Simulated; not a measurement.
Question: Pu, configuration [Rn] 5f6 6f2 (not the ground configuration). Method: non-relativistic Kohn-Sham, r2SCAN, spin-polarised, spherical densities, point nucleus; open shells are filled with parallel spins first (spin-orbit coupling, left out, can overturn this in heavy ions); meta-GGA in the generalised Kohn-Sham scheme; relativity is left out, which matters for an element this heavy; computed with a radial shooting solver on a logarithmic mesh with Libxc functionals. Some entries of the table are withheld. Estimate them.

orbital,occ.,eigenvalue (eV),<1/r> (bohr^-1),<r^2> (bohr^2)
1s down,1,-105151.8,93.43,0.0003457
1s up,1,-105151.8,93.43,0.0003457
2s up,1,-18350.06,22.19,0.005299
2s down,1,-18350.05,22.19,0.005299
2p up,3,-17759.88,22.22,0.003890
2p down,3,-17759.87,22.22,0.003890
3s up,1,-4668.658,8.762,0.03180
3s down,1,-4667.367,8.763,0.03180
3p up,3,-4379.362,8.719,0.02900
3p down,3,-4378.203,8.720,0.02899
3d up,5,-3839.597,8.665,0.02191
3d down,5,-3838.797,8.666,0.02191
4s up,1,-1198.787,3.990,0.1415
4s down,1,-1198.616,3.989,0.1415
4p up,3,-1063.508,3.910,0.1418
4p down,3,-1063.276,3.909,0.1418
4d up,5,-811.5859,3.757,0.1403
4d down,5,-811.1819,3.756,0.1403
4f up,7,-463.2103,3.525,0.1308
4f down,7,-462.3518,3.524,0.1307
5s up,1,-267.0254,1.845,0.5989
5s down,1,-262.9264,1.856,0.5940
5p up,3,-213.9922,1.756,0.6522
5p down,3,-209.5950,1.767,0.6465
5d up,5,-121.0931,1.557,0.8107
5d down,5,-116.1500,1.567,0.8047
6s up,1,(1),(2),3.010
6s down,1,(3),(4),3.186
6p up,3,-28.8441,0.6946,3.796
6p down,3,-26.5399,0.6680,4.039
5f up,6,-16.3244,1.079,1.813
5f down,0,-11.4728,1.052,2.010
6f up,2,-0.6110,0.1064,134.0

Answer: 
(1) 6s up eigenvalue (eV): -43.6474
(2) 6s up <1/r> (bohr^-1): 0.7836
(3) 6s down eigenvalue (eV): -40.6175
(4) 6s down <1/r> (bohr^-1): 0.7571

The run behind this took 0.41 s of wall time on one thread (processor not recorded).
